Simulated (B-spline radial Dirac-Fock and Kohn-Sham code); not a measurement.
Bk³⁺ 4p3/2: cross section and angular parameters

System: the Bk³⁺ ion in the configuration [Rn] 5f8; threshold 1262.3 eV (orbital energy of the model). Model: Dirac-Hartree-Slater photoionisation with a Latter tail; cross sections with all multipoles, angular parameters from the dipole term and its interference with E2. Program: a radial finite-basis atomic code.

The run's input, task.json:

```json
{"items": [{
  "Z": 97,
  "q": 3,
  "cfg": [[1, 0, 2], [2, 0, 2], [2, 1, 6], [3, 0, 2], [3, 1, 6], [3, 2, 10], [4, 0, 2], [4, 1, 6], [4, 2, 10], [4, 3, 14], [5, 0, 2], [5, 1, 6], [5, 2, 10], [5, 3, 8], [6, 0, 2], [6, 1, 6]],
  "A": 247,
  "rrms": 5.8153,
  "do": "xps",
  "hv": [60, 68.9, 80, 82.8, 100, 102.0, 141.0, 150, 191.0, 239.0, 254.0, 312.0, 342.0, 470.0, 623.0, 888.0, 1130.0, 1253.6, 1450.0, 1620.0, 1980.0, 2420.0, 2620.0, 2800.0, 4390.0, 4600.0, 5350.0, 6000, 9251.7, 12000]
}]}
```

Command: `python xray2_run.py task.json out`

```
hν (eV)  σ (kb)      β       γ       δ
   1450     117  0.202   0.017   0.172
   1620     103  0.548   0.253   0.118
   1980    79.6  0.927   0.415   0.056
   2420    59.7  1.168   0.395   0.022
   2620    52.9  1.241   0.359   0.013
   2800    47.8  1.295   0.322   0.008
   4390    22.5  1.552   0.042  -0.001
   4600    20.6  1.571   0.019   0.000
   5350       ?      ?       ?       ?
   6000    12.5  1.657  -0.056   0.008
 9251.7    5.18  1.743   0.075   0.025
  12000    2.92  1.767   0.326   0.034
```

Task: Give the values at 5350 eV.

Result: σ = 15.5 kb, β = 1.623, γ = -0.036, δ = 0.004.

Values without a named source are computed, but for edge energies of neutral atoms, which are taken from tables.
